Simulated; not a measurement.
Reactions of C2H2Cl2Si, SMILES `C#C[SiH](Cl)Cl`.

Isolated molecules relaxed with PBE0-D4/def2-TZVP; ΔE leaves out vibrations. CBS: MP2 limit from def2 TZ/QZ plus the TZ coupled-cluster correction, frozen cores. This one scheme is used for every species. DFT in def2-TZVPP. For Ge outer-core shells are correlated without core-valence functions, which leaves a few kJ/mol of doubt a bond. Scalar relativity is left out up to krypton. One conformer a species, not always the lowest.

```tsv
reaction	PBE-D4 (kJ/mol)
`C#C[SiH](Cl)Cl` + `CS[SiH](O)O` → `O[SiH](O)[SiH](Cl)Cl` + `C#CSC`	115
`C#C[SiH](Cl)Cl` + `[SiH3]C[CH2][GeH3]` → `Cl[SiH](Cl)C[CH2][GeH3]` + `C#C[SiH3]`	-12
`C#C[SiH](Cl)Cl` + `N[SiH3]` → `C#CN[SiH3]` + dichlorosilane	73
`C#C[SiH](Cl)Cl` + `[CH3][GeH2][SH]` → `C#C[Si](C)(Cl)Cl` + `[SH][GeH3]`	-26
`C#C[SiH](Cl)Cl` + `O[SiH2]S` → `O[SiH2]S[SiH](Cl)Cl` + acetylene	-38
`C#C[SiH](Cl)Cl` + `N[SiH3]` → `[SiH3]N[SiH](Cl)Cl` + acetylene	-35
`C#C[SiH](Cl)Cl` + `F[SiH3]` → `C#C[SiH2]F` + dichlorosilane	-4
`C#C[SiH](Cl)Cl` + `CO[SiH](F)SC` → `C#C[SiH](Cl)OC` + `CS[SiH](F)Cl`	-6
`C#C[SiH](Cl)Cl` + `O[Si](O)(Cl)[SiH2]Cl` → `C#C[Si](Cl)(Cl)Cl` + `O[SiH](O)[SiH2]Cl`	26
```

Give the CCSD(T)/CBS values in the same order. (Best estimate.)

The program gave: 144, -12, 92, -21, -35, -43, -4, -4, 27 kJ/mol.

Largest T1 diagnostic: 0.013, for `C#C`.

Wall times of runs on species here: PBE0-D4/def2-TZVP vibrational analysis (18 runs), 6 s to 4.8 min each. They ran on 2 to 4 threads of various AMD EPYC and Arm Neoverse processors (where recorded), plus one NVIDIA H100 GPU for one of the runs. Some shared hosts and GPUs; development build.
